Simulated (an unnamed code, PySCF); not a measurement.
Dimer: H2 (SMILES [H][H]) (first 2 atoms) with C3H6O (SMILES CC(C)=O); geometry from B3LYP-D3(BJ)/def2-TZVP.
(charge 0, multiplicity 1):
| atom | x (Å) | y (Å) | z (Å) |
|---|---|---|---|
| H | -0.3482 | -0.2317 | -0.3703 |
| H | -0.2552 | -0.4321 | 0.3424 |
| C | 0.4779 | -0.2766 | 5.1418 |
| C | 0.2883 | 0.0225 | 3.6715 |
| C | 0.3503 | 1.4782 | 3.2671 |
| O | 0.0969 | -0.8574 | 2.8640 |
| H | 1.4693 | 0.0527 | 5.4638 |
| H | -0.2495 | 0.2783 | 5.7394 |
| H | 0.3699 | -1.3432 | 5.3235 |
| H | 0.2522 | 1.5743 | 2.1887 |
| H | -0.4518 | 2.0345 | 3.7593 |
| H | 1.2921 | 1.9242 | 3.5962 |

Monomers are frozen at their geometry in the pair; levels with a basis set take the counterpoise correction. Rows marked so take none.

Cores are frozen in the correlated methods. Rows in 3-21G, 6-31G* carry no dispersion term and start afresh at each structure (6-31G* with six Cartesian d functions). MP2/6-31G* freezes PySCF's default core.

Programs: the unnamed code with Gaussian orbitals; PySCF for 3-21G rows, 6-31G* rows, the dispersion terms. Each number belongs to the level named beside it.

| level | interaction energy (kcal/mol) |
|---|---|
| HF/3-21G (no counterpoise) | -1.70 |
| SVWN5/def2-TZVPPD | -1.76 |
| BLYP-D4/def2-TZVPPD | -0.72 |
| B97M-V/def2-TZVPPD | -0.92 |
| B3LYP/3-21G (no counterpoise) | -2.69 |
| CAM-B3LYP/def2-TZVPPD | -0.59 |
| wB97M-V/def2-TZVPPD | ? |
| MP2/6-31G* (no counterpoise) | ? |
| MP2/aug-cc-pVDZ | -0.59 |

Task: Complete the blanks.

Result: 
- wB97M-V/def2-TZVPPD, interaction energy (kcal/mol): -0.77
- MP2/6-31G* (no counterpoise), interaction energy (kcal/mol): -1.09
